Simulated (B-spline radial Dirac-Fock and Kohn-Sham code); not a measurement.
## Dipole and non-dipole photoemission parameters of Cm⁵⁺ 4p1/2

System: Cm⁵⁺ in the configuration [Rn] 5f5; threshold 1558.2 eV (orbital energy of the model). Method: Dirac-Hartree-Slater photoionisation with a Latter tail; cross sections with all multipoles, angular parameters from the dipole term and its interference with E2. Computed with a radial finite-basis atomic code.

```csv
hν (eV),σ (kb),β,γ,δ
2000,17.6,0.759,0.632,0.121
2060,17.3,0.838,0.691,0.105
2370,15.9,1.124,0.815,0.051
2850,13.7,1.357,0.740,0.015
3260,12.1,1.466,0.612,0.001
4000,9.56,1.574,0.389,-0.009
5170,6.75,1.647,0.152,-0.013
6030,5.38,1.669,0.060,-0.013
8047.8,3.40,1.681,0.015,-0.013
9190,?,?,?,?
13600,1.28,1.641,0.358,-0.006
```

Problem. Give the values at 9190 eV.

Solution. σ = 2.69 kb, β = 1.677, γ = 0.053, δ = -0.012.
